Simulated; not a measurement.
Results of a calculation; reference values are marked as such.
Question: Valence configurations of Sg2+ (all share [Rn]). Level of theory: Dirac Kohn-Sham, PBEsol, spin-unpolarised, spherical densities, finite nucleus; open shells are shared between the two j in proportion to 2j + 1; Fermi nuclear charge, rms radius 5.97 fm (estimated from 0.836 A^(1/3) + 0.57 fm) (a radial shooting solver on a logarithmic mesh with Libxc functionals). Order these by energy: 5f11 6d4 7s1 7p2; 5f13 6d3 7s2; 5f14 6d2.5 7s1.5; 5f14 6d4; 5f14 6d3 7p1; 5f13 6d2 7s2 7p1; 5f12 6d3 7s1 7p2; 5f13 6d4 7s1; 5f13 6d3 7s1 7p1; 5f14 6d3 7s1.

Answer: From the lowest, in eV above it: 5f14 6d2.5 7s1.5 0.000; 5f14 6d3 7s1 0.735; 5f14 6d4 2.477; 5f14 6d3 7p1 9.068; 5f13 6d3 7s2 29.379; 5f13 6d4 7s1 30.003; 5f13 6d3 7s1 7p1 38.399; 5f13 6d2 7s2 7p1 38.550; 5f12 6d3 7s1 7p2 84.133; 5f11 6d4 7s1 7p2 124.69. NIST lists [Rn] 5f14 6d3 7s1 as the ground configuration; this level of theory puts 5f14 6d2.5 7s1.5 lower, by 0.735 eV. The energies are those of spherical spin-averaged densities, not of single terms.

Time and hardware: 10 timed runs behind this needed 0.22 to 0.25 s of wall time each (median 0.23 s), on one thread (processor not recorded).
